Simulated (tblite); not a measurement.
Question: What does the GFN2-xTB structure of `CC[P@@]1(=S)C=C1C` look like in three dimensions?

Answer: 
```xyz
16
C5H9PS angstrom
C     -2.3352    0.4481   -0.1323
C     -1.4289   -0.7734   -0.1120
P     -0.0924   -0.5209    1.1437
S     -0.6224   -0.1090    2.9654
C      1.4354   -1.3435    0.6352
C      1.4654   -0.0362    0.3477
C      2.3631    1.0190   -0.1433
H     -2.7136    0.6460    0.8697
H     -1.7850    1.3262   -0.4675
H     -3.1809    0.2874   -0.7975
H     -0.9616   -0.9590   -1.0801
H     -1.9888   -1.6626    0.1930
H      2.0787   -2.2000    0.6273
H      3.3470    0.6085   -0.3675
H      1.9512    1.4817   -1.0401
H      2.4605    1.7966    0.6142
```

Any rigid rotation of these coordinates is as good. Atoms count from 1 in this order. P3 (phosphorus bonded to 3 C and S) has angles from 43.4° to 126.2°. The 3-membered ring P3–C5–C6 has internal angles of 43.4° to 68.6°. Of the pairs four or more bonds apart, S4···H8 is among the closest relative to their van der Waals radii: 3.06 Å, 102 % of the sum of Bondi's values. The C–P distances run from 1.808 Å (P3–C5, drawn single) to 1.851 Å (C2–P3, drawn single), a spread of 0.043 Å.

Bonds between heavy atoms (Å): C1–C2 1.521, C2–P3 1.851, P3=S4 1.941, P3–C5 1.808, C5=C6 1.339, C6–C7 1.470, P3–C6 1.815.

The geometry is computed with GFN2-xTB (gas phase).

Point group: C1 (no symmetry element, even within 0.4 Å). Its GFN2-xTB frequencies are all real (lowest 46 cm⁻¹). The numbers are those of one conformer (C1–C2–P3–S4 55°).

Wall-clock times with 16 atoms in the input: GFN2-xTB harmonic vibrations run, 0.44 s; GFN2-xTB geometry optimisation, 0.87 s. They ran on one thread of Arm Neoverse V2. The times give a sense of scale, and aren't a controlled comparison. The hosts were shared, so the times are rough.
